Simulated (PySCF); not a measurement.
**[Pm(Cp)]2+ at several levels of theory**

Computed with PySCF 2.14.0 (density fitting, no spin-orbit coupling) at the geometry relaxed with PBE0:

```xyz
11
[Pm(Cp)]2+ (singlet in the valence; each metal's 4f electrons, 4 of them, lie in its core potential, out of spins and levels)
Pm    0.0000    0.0000   -0.6707
C     1.2098    0.0000    1.6056
C     0.3739    1.1506    1.6056
C    -0.9788    0.7111    1.6056
C    -0.9788   -0.7111    1.6056
C     0.3739   -1.1506    1.6056
H     2.3040    0.0000    1.6547
H     0.7120    2.1913    1.6547
H    -1.8640    1.3543    1.6547
H    -1.8640   -1.3543    1.6547
H     0.7120   -2.1913    1.6547
```

| level | basis | state | HOMO (eV) | gap (eV) | charge on Pm1 (e) | population of f-type functions on Pm1 (polarisation alone where 4f lies in the core) | dipole about the centre of mass (D) | largest force component (eV/Å) |
| --- | --- | --- | --- | --- | --- | --- | --- | --- |
| PBE0 | Pm lcecp-1-SVP with ECP50, C def2-SVP, H def2-SVP | singlet | -16.99 | 4.78 | 1.53 | 0.03 | 3.28 | 0.00 |
| revPBE | the same | singlet | -16.00 | 2.94 | 1.45 | 0.03 | 2.85 | 0.51 |
| PBE0 | Pm lcecp-1-TZVP with ECP50, C def2-TZVP, H def2-TZVP | singlet | -16.82 | 4.75 | 1.70 | 0.03 | 3.12 | 0.35 |

In the lcecp rows the 4f levels are missing from HOMO and gap, and the state counts the valence alone.

Charges are Mulliken's, which hang on the basis. The relaxation used the grid (50, 194), these runs (75, 302) or, all-electron (x2c bases, spin-free X2C Hamiltonian), (99, 590).

Question: What does TPSSh with Pm lcecp-1-SVP with ECP50, C def2-SVP, H def2-SVP give here?

Answer: state singlet, HOMO (eV) -16.36, gap (eV) 3.79, charge on Pm1 (e) 1.52, population of f-type functions on Pm1 (polarisation alone where 4f lies in the core) 0.03, dipole about the centre of mass (D) 3.19, largest force component (eV/Å) 0.29. Time: 17 s on 2 threads of Arm Neoverse V1, on a shared host, from an already converged density.

In the first row's basis the gap widens with exact exchange: 2.9 eV for revPBE (none); 3.8 to 4.8 eV for TPSSh, PBE0 (a fixed share).

An lcecp potential fixes the number of 4f electrons, so in runs with it no electron can move into or out of that shell.
